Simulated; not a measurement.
Reactions of `[F][Ga]([Cl])[GeH3]`.

Calculated with an electronic-structure code (gas phase, PBE0-D4/def2-TZVP geometries, no zero-point term in ΔE). CCSD(T)/CBS adds triple-zeta CCSD(T) − MP2 to the extrapolated MP2 energy (def2 sets, frozen cores). Functionals use def2-TZVPP. B3LYP here is the variant with VWN-RPA as its local correlation; programs differ in this. Elements past krypton have def2 core potentials. For Ga, Ge, In outer-core shells are correlated without core-valence functions, which leaves a few kJ/mol of doubt a bond. Scalar relativity is left out up to krypton. Each species was taken in one conformer, which may not be the lowest.

```csv
reaction,CCSD(T)/CBS(def2) (kJ/mol)
`[F][Ga]([Cl])[GeH3]` + `N=C1O[SiH2]1` → `[GeH3]/[N]=C1\O[SiH2]1` + `[F][GaH][Cl]`,36
`[F][Ga]([Cl])[GeH3]` + `[SH][GeH3]` → `[GeH3][S][GeH3]` + `[F][GaH][Cl]`,-2
`[F][Ga]([Cl])[GeH3]` + `F[B-]1(Cl)OC(C(F)(F)F)=CC(C(F)(F)F)=[O+]1` → `FC(F)(F)C1=CC(C(F)(F)F)=[O+][Ga-]([F])([Cl])[O]1` + `F[B](Cl)[GeH3]`,?
`[F][Ga]([Cl])[GeH3]` + `C=NCF` → `C=N[CH](F)[GeH3]` + `[F][GaH][Cl]`,91
`[F][Ga]([Cl])[GeH3]` + `OPO` → `O[P](O)[GeH3]` + `[F][GaH][Cl]`,47
`[F][Ga]([Cl])[GeH3]` + `C[NH][InH2]` → `C[N]([GeH3])[InH2]` + `[F][GaH][Cl]`,36
`[F][Ga]([Cl])[GeH3]` + `BNC` → `B[N](C)[GeH3]` + `[F][GaH][Cl]`,?
```

Problem. Fill in the missing values. (Best estimate.)

Solution. The program gave: `[F][Ga]([Cl])[GeH3]` + `F[B-]1(Cl)OC(C(F)(F)F)=CC(C(F)(F)F)=[O+]1` → `FC(F)(F)C1=CC(C(F)(F)F)=[O+][Ga-]([F])([Cl])[O]1` + `F[B](Cl)[GeH3]`: +42.0 kJ/mol; `[F][Ga]([Cl])[GeH3]` + `BNC` → `B[N](C)[GeH3]` + `[F][GaH][Cl]`: +49.8 kJ/mol.

Largest T1 diagnostic: 0.017, for `N=C1O[SiH2]1`.

Wall-clock times of runs on species here (4 to 17 atoms): PBE0-D4/def2-TZVPP single point (17 runs), 0.85 to 4.9 s each on 2 to 11 threads, plus one NVIDIA H100 GPU for 3 of the runs; PBE0-D4/def2-TZVP vibrational analysis (14 runs), 28 s to 3.2 min each on 2 to 4 threads, plus one NVIDIA H100 GPU for 2 of the runs. They ran on various AMD EPYC, Arm Neoverse and Intel Xeon processors (where recorded). Some hosts and some GPUs were shared, so the times are rough. The program was a development build.
